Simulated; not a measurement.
The numbers below are computed, except where a source is named.
Pa3.5+, 87.5 electrons, occupied as [Xe] 4f14 5d10 5f(up 1, down 1) 6p6 6s(up 1, down 0.5) (fractional occupations, a model configuration). Code: a radial shooting solver on a logarithmic mesh with Libxc functionals. Model: scalar-relativistic Kohn-Sham, LDA (Slater exchange, Perdew-Wang correlation), spin-polarised, spherical densities, finite nucleus; Fermi nuclear charge, rms radius 5.6995 fm.

Normalised radial functions P(r) = r R(r), r in bohr:

r,5d down,6p down,5f down
0.002378,0.0002,0.0084,0.0000
0.003197,0.0005,0.0133,0.0000
0.004298,0.0011,0.0210,0.0000
0.005733,0.0024,0.0322,0.0000
0.007708,0.0052,0.0492,0.0000
0.01036,0.0111,0.0727,0.0001
0.01382,0.0226,0.1019,0.0003
0.01858,0.0456,0.1350,0.0010
0.02498,0.0881,0.1611,0.0027
0.03332,0.1575,0.1618,0.0070
0.0448,0.2625,0.1132,0.0177
0.06023,0.3868,0.0011,0.0417
0.08033,0.4714,-0.1414,0.0884
0.108,0.4178,-0.2283,0.1710
0.1452,0.1282,-0.1380,0.2862
0.1937,-0.3257,0.1169,0.3936
0.2604,-0.6641,0.3181,0.4187
0.3501,-0.4907,0.1697,0.2708
0.4669,0.1995,-0.2487,-0.0531
0.6278,0.9658,-0.4797,-0.4682
0.844,1.2217,-0.1439,-0.7872
1.126,0.9182,0.4853,-0.8825
1.514,0.4391,0.8764,-0.7667
2.035,0.1307,0.7691,-0.5324
2.714,0.0233,0.4140,-0.2941
3.649,0.0019,0.1276,-0.1151
4.906,0.0001,0.0201,-0.0285

5d down: eigenvalue -122.66 eV, 2 radial nodes at r = 0.158, 0.435 bohr, <r> = 0.905 bohr, 90 % of the charge inside 1.32 bohr. 6p down: eigenvalue -50.430 eV, 4 radial nodes at r = 0.0604, 0.172, 0.397, 0.904 bohr, <r> = 1.80 bohr, 90 % of the charge inside 2.56 bohr. 5f down: eigenvalue -30.954 eV, 1 radial node at r = 0.449 bohr, <r> = 1.44 bohr, 90 % of the charge inside 2.28 bohr.

Time and hardware: the calculation behind this took 0.69 s of wall time on one thread (processor not recorded).
